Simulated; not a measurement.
Polarisabilities and homonuclear dispersion coefficients (atomic units). Level of theory: non-relativistic Kohn-Sham, LB94 model potential, spin-polarised, spherical densities, point nucleus (a radial shooting solver on a logarithmic mesh with Libxc functionals). Response by self-consistent Sternheimer equations with the Hartree and adiabatic LDA kernel. "Uncoupled" leaves out the induced potential. Quadrupole and octupole values are given only where no p, d or f shell is open. The Sternheimer factor gamma scales a distant field gradient at the nucleus by 1 - gamma.

[
 {"species": "He", "configuration": "[He]", "alpha1 (bohr^3)": "1.390", "alpha1, uncoupled": "1.524", "alpha2 (bohr^5)": "2.563", "alpha3 (bohr^7)": "11.08", "C6": "1.468", "C8": "14.70", "Sternheimer gamma": "0.419", "recommended alpha1": "1.38375 +/- 2e-05"},
 {"species": "Li+", "configuration": "[He]", "alpha1 (bohr^3)": "0.1985", "alpha1, uncoupled": "0.2124", "alpha2 (bohr^5)": "0.1226", "alpha3 (bohr^7)": "0.1837", "C6": "0.08167", "C8": "0.2795", "Sternheimer gamma": "0.258", "recommended alpha1": "-"},
 {"species": "Be2+", "configuration": "[He]", "alpha1 (bohr^3)": "0.05391", "alpha1, uncoupled": "0.05684", "alpha2 (bohr^5)": "0.01638", "alpha3 (bohr^7)": "0.01232", "C6": "0.01171", "C8": "0.01990", "Sternheimer gamma": "0.186", "recommended alpha1": "-"},
 {"species": "B3+", "configuration": "[He]", "alpha1 (bohr^3)": "0.02021", "alpha1, uncoupled": "0.02110", "alpha2 (bohr^5)": "0.003634", "alpha3 (bohr^7)": "0.001636", "C6": "0.002704", "C8": "0.002737", "Sternheimer gamma": "0.146", "recommended alpha1": "-"},
 {"species": "C4+", "configuration": "[He]", "alpha1 (bohr^3)": "0.009193", "alpha1, uncoupled": "0.009533", "alpha2 (bohr^5)": "0.001091", "alpha3 (bohr^7)": "0.0003265", "C6": "0.0008344", "C8": "0.0005589", "Sternheimer gamma": "0.119", "recommended alpha1": "-"},
 {"species": "N5+", "configuration": "[He]", "alpha1 (bohr^3)": "0.004762", "alpha1, uncoupled": "0.004914", "alpha2 (bohr^5)": "0.0004004", "alpha3 (bohr^7)": "0.00008539", "C6": "0.0003115", "C8": "0.0001474", "Sternheimer gamma": "0.101", "recommended alpha1": "-"},
 {"species": "O6+", "configuration": "[He]", "alpha1 (bohr^3)": "0.002707", "alpha1, uncoupled": "0.002783", "alpha2 (bohr^5)": "0.0001696", "alpha3 (bohr^7)": "0.00002708", "C6": "0.0001321", "C8": "0.00004646", "Sternheimer gamma": "0.0880", "recommended alpha1": "-"},
 {"species": "F7+", "configuration": "[He]", "alpha1 (bohr^3)": "0.001651", "alpha1, uncoupled": "0.001692", "alpha2 (bohr^5)": "0.00008002", "alpha3 (bohr^7)": "9.917e-06", "C6": "0.00006184", "C8": "0.00001692", "Sternheimer gamma": "0.0777", "recommended alpha1": "-"},
 {"species": "Ne8+", "configuration": "[He]", "alpha1 (bohr^3)": "0.001063", "alpha1, uncoupled": "0.001087", "alpha2 (bohr^5)": "0.00004105", "alpha3 (bohr^7)": "4.063e-06", "C6": "0.00003171", "C8": "7.026e-06", "Sternheimer gamma": "0.0696", "recommended alpha1": "-"}
]

Recommended values: Schwerdtfeger and Nagle, table of static dipole polarisabilities (2023 update), measured or computed.

Time and hardware: 9 timed runs behind this needed 0.11 to 0.13 s of wall time each (median 0.12 s), on one thread (processor not recorded).
